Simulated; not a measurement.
Reactions of CH5GaS (`C[S][GaH2]`).

Program: an electronic-structure code. Geometries: PBE0-D4/def2-TZVP. ΔE: electronic, gas phase. CCSD(T)/CBS adds triple-zeta CCSD(T) − MP2 to the extrapolated MP2 energy (def2 sets, frozen cores). This one scheme is used for every species. For Ga outer-core shells are correlated without core-valence functions, which leaves a few kJ/mol of doubt a bond. Scalar relativity is left out up to krypton. Each species was taken in one conformer, which may not be the lowest.

**Question.** Order these by ΔE at CCSD(T)/CBS, lowest first. (An estimate is asked.)
A. `C[S][GaH2]` + `C=N` → `C=[N][GaH2]` + CH₃SH
B. `C[S][GaH2]` + `CCO` → `CC[O][GaH2]` + CH₃SH
C. `C[S][GaH2]` + `C[Si](C)(C)C` → `C[Si](C)(C)[GaH2]` + `CSC`
D. `C[S][GaH2]` + `CCN[SiH2]Cl` → `C[S][GaH][Cl]` + `CCN[SiH3]`

**Answer.** D (-9.6 kJ/mol), B (+37.4 kJ/mol), A (+72.0 kJ/mol), C (+144.1 kJ/mol).

Largest T1 diagnostic: 0.017, for `C=[N][GaH2]`.

Wall times of runs on species here: PBE0-D4/def2-TZVP vibrational analysis (9 runs), 7.5 s to 5 min each. They ran on 2 to 4 threads of various AMD EPYC and Intel Xeon processors (where recorded). Some shared hosts; development build.
